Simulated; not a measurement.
C2H5NSe (`CC(N)=[Se]`), one more setting.

```yaml
crystal:
  periodic: [false, false, false]
  atoms:
    - {symbol: C, position_ang: [-0.037486, 1.006519, -0.452438]}
    - {symbol: C, position_ang: [-0.279624, -0.446439, -0.193100]}
    - {symbol: N, position_ang: [0.352642, -0.939005, 0.872369]}
    - {symbol: Se, position_ang: [-1.324123, -1.466761, -1.238069]}
    - {symbol: H, position_ang: [-0.675791, 1.362310, -1.255219]}
    - {symbol: H, position_ang: [-0.225910, 1.597721, 0.449909]}
    - {symbol: H, position_ang: [1.008098, 1.161374, -0.739309]}
    - {symbol: H, position_ang: [0.246708, -1.913479, 1.099783]}
    - {symbol: H, position_ang: [0.935496, -0.362240, 1.456073]}
basis:
  gaussian: {orbitals: x2c-TZVPPall}
hamiltonian: {xc: {name: revPBE}}
accuracy: high
```

```sh
$ dft run in.yaml --threads 4 --pin off --events-out ev --progress --plain --max-ram 10444MiB
```

Output, abridged:

```
Functional definition: revPBE
3618 factors; integrals over basis functions are off by at most 7.2e-9 eV
mean field evaluation 1: about -69745.5743 eV, gradient 9.1e1 eV
mean field evaluation 2: about -69680.1827 eV, gradient 1.8e2 eV
mean field evaluation 4: about -69762.6786 eV, gradient 2.3e1 eV
mean field evaluation 8: about -69764.0281 eV, gradient 5.0e-1 eV
mean field evaluation 16: about -69764.0287 eV, gradient 4.7e-5 eV
mean field -69764.02866584 eV, -2563.7807657125 hartree, gradient 4.1e-8 eV, S^2 0.000000; 0 other end points of the search recorded, 0 dependent functions left out
reference -69764.02867003 eV, -2563.7807658665 hartree; 29, 29 occupied and 182, 182 virtual orbitals, 3618 factors
Total energy: -69764.02867003 eV, -2563.7807658665 hartree
Relativity: scalar
```

Hardware: 4 threads of an Arm Neoverse V1 on a shared host. Wall time 12 s, peak host memory 1.1 GiB.
